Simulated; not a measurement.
Mean bond length (Å) of eight boron compounds: PBE-D3(BJ) beside B3LYP-D3(BJ), computed with an electronic-structure code for isolated molecules in the bases named; differences from unrounded values. The eight are the first of their class met in an unordered collection, after screening for sound electronic states; none was chosen by its value. Each level has its own optimised geometry.

```tsv
molecule	basis	B3LYP-D3(BJ)	PBE-D3(BJ)	difference
C2H8BNO, SMILES CCOBN	def2-SVP	1.205	1.212	0.007
C₃H₅BO₂, SMILES C=CB(O)C=O	def2-SVP	1.247	1.256	0.009
C3H9BO, SMILES CCB(C)O	def2-SVP	1.220	1.227	0.006
B(H)(F)(NMe2) (C2H7BFN), SMILES CN(C)BF	def2-SVP	1.224	1.231	0.007
B(F)3(MeCN) (C2H3BF3N), SMILES CC#N.FB(F)F (of its parts, which are bonded in the computed structure), neutral, multiplicity 1	def2-SVP	1.309	1.310	0.002
B(F)(Cl)2(NH3) (BCl2FH3N), SMILES FB(Cl)Cl.N (of its parts, which are bonded in the computed structure), neutral, multiplicity 1	def2-SVP	1.396	1.402	0.006
B(H)(Et)(NH2) (C2H8BN), SMILES NBCC	def2-SVP	1.207	1.213	0.006
B(OMe)(PH2)2 (CH7BOP2), SMILES COB(P)P	def2-SVP	1.424	1.432	0.008
```

PBE-D3(BJ) lies below B3LYP-D3(BJ) in 0 and above it in 8 of the eight; the mean signed difference is 0.006 and the largest 0.009 Å.
